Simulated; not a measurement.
Isomers of C₄H₆MnN₂O₈⁻ (quintet), relaxed with PBE-D4/def2-SVP; total energies from the program at PBE-QIDH/def2-TZVP.

| isomer | description | energy (Eh) |
| --- | --- | --- |
| A | cis-[Mn(NH3)2(ox)2]- (C4H6MnN2O8⁻) | -2017.56245 |
| B | trans-[Mn(NH3)2(ox)2]- (C₄H₆MnN₂O₈⁻) | -2017.57830 |

Correlated methods freeze 19 core orbitals; core or outer-core shells of Mn are correlated, in sets that lack core-valence functions. Single mean-field runs in def2-TZVP are fitted with def2-universal-jkfit.

Task: Work out the relative energies (1 Eh = 2625.5 kJ/mol) and the Boltzmann populations at 1200 K from electronic energies alone (R = 8.314 J/mol/K).

Result: ΔE: A 41.6, B 0.0 kJ/mol. RT = 9.98 kJ/mol. Factors exp(−ΔE/RT): A 0.0155, B 1; sum 1.016. Populations: A 1.5 %, B 98.5 %. Zero-point energy, vibrational entropy and symmetry numbers are left out and can shift these; an error of 4 kJ/mol changes a ratio by a factor of 1.5. Over the other density-functional and correlated levels in def2 sets, the gap between B and A ranges from 29 to 45 kJ/mol.

Run times: of two timed runs behind this (inputs of 21 atoms), the shorter took 11 s of wall time and the longer 13 s, on one NVIDIA H100 GPU, with 2 threads of AMD EPYC 7R13. The hosts and some GPUs were shared, and the program was a development build.
